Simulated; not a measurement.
HBe, charge +1, singlet, geometry from GFN2-xTB (such geometries of metal compounds can be far from the true shape) (a state made from the parent by changing its charge).

The input:
Input:
```yaml
crystal:
  periodic: [false, false, false]
  atoms:
    - {symbol: Be, position_ang: [-0.00000000, -0.00000000, -0.27954677]}
    - {symbol: H, position_ang: [0.00000000, 0.00000000, 1.11818707]}
basis:
  gaussian:
    orbitals: def2-SVP
hamiltonian:
  xc: {name: wB97X}
total_charge: 1
accuracy: high
```

**Question.** Predict the number of basis functions from WB97X/def2-SVP.

**Answer.** 14

**Question.** What is the computed total energy (WB97X/def2-SVP)?

**Answer.** -29.867293 Ry
